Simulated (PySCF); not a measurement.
## NMR data sheet: C5H15NSi

```yaml
Formula: C5H15NSi
SMILES: CC(C)(C)[SiH2]CN
InChI: InChI=1S/C5H15NSi/c1-5(2,3)7-4-6/h4,6-7H2,1-3H3
Point_group_of_the_computed_structure: C1
Degrees_of_unsaturation: 0
Carbon_signals: 3
Proton_signals: 4
```

Bonds (- single, = double, # triple, : aromatic): C1-C2, C2-C3, C2-C4, C2-Si5, Si5-C6, C6-N7. C1 carries H8, H9, H10; C3 carries H11, H12, H13; C4 carries H14, H15, H16; Si5 carries H17, H18; C6 carries H19, H20; N7 carries H21, H22.

PySCF calculation with GIAO B3LYP/pcSseg-1 shieldings and geometry from PBE0-D3(BJ)/def2-SVP; a single conformation, no relativistic terms, in vacuum, rapidly exchanging positions averaged.

Referencing at the same level of theory: ¹H (31.38 ppm), ¹³C (179.24 ppm), ²⁹Si (337.86 ppm) vs TMS; NH3 for ¹⁵N (263.54 ppm).

```tsv
carbon	δC, type	δH (multiplicity)	HMBC from (2–3 bonds)	span of the C tensor (ppm)
C1/C3/C4	29.3, CH3	1.17 (s)	H17/H18, H8/H9/H10/H11/H12/H13/H14/H15/H16	46
C2	19.7, C	–	H17/H18, H19/H20, H8/H9/H10/H11/H12/H13/H14/H15/H16	8
C6	30.8, CH2	2.59 (t)	H17/H18	59
```

Other nuclei:
```csv
atoms,nucleus,environment,δ (ppm),σ (ppm)
H17/H18,¹H,hydrogen on a silicon bonded to 2 C,3.72,27.66
H21/H22,¹H,hydrogen on an amine nitrogen,0.17,31.21
Si5,²⁹Si,"silicon bonded to 2 C, 2 H",-20.0,357.8
N7,¹⁵N,amine nitrogen,30.7,232.9
```

Carbon types of the structure: 1 × C, 1 × CH2, 3 × CH3, leaving 4 H on heteroatoms. δC 30.8: sp3 CH2 bonded to N and Si; deshielded by the electronegative neighbour. δC 29.3: methyl carbon; a saturated carbon with 1 carbon neighbour and no heteroatom attached. δH 3.72: hydrogen on a silicon bonded to 2 C. δH 2.59: hydrogen on an sp3 CH2 bonded to N and Si; its carbon carries N, which withdraws density. δH 0.17: hydrogen on an amine nitrogen; exchangeable; this is the value without hydrogen bonding to other molecules.

Exchangeable OH/NH protons stand at their gas-phase positions; hydrogen bonding in a real sample shifts them, mostly to higher δ. Shifts are as computed. Against solution values, carbons near 30 ppm lie about +2 ppm off and those near 130 ppm about +6 ppm. Of 1211 compounds with measured shifts, 218 miss one by over three times the rms of a fit or turn the order of signals round; such compounds aren't used in these exercises. Experimental scales use liquid or dissolved standards, which lie at an offset from isolated NH3 (liquid NH3: subtract about 20 ppm). No couplings were computed; multiplicities are counted from neighbouring protons, with m where these are inequivalent, close in shift, in a saturated or five-membered ring or joined by F or P, and br s for small geminal =CH2 splittings.

Cost: the B3LYP/pcSseg-1 NMR shielding run behind this (22 atoms in its input) took 60 s of wall time on one thread of Arm Neoverse N1, with a peak memory of 1 GiB. The host was shared with other jobs, which can slow a run.
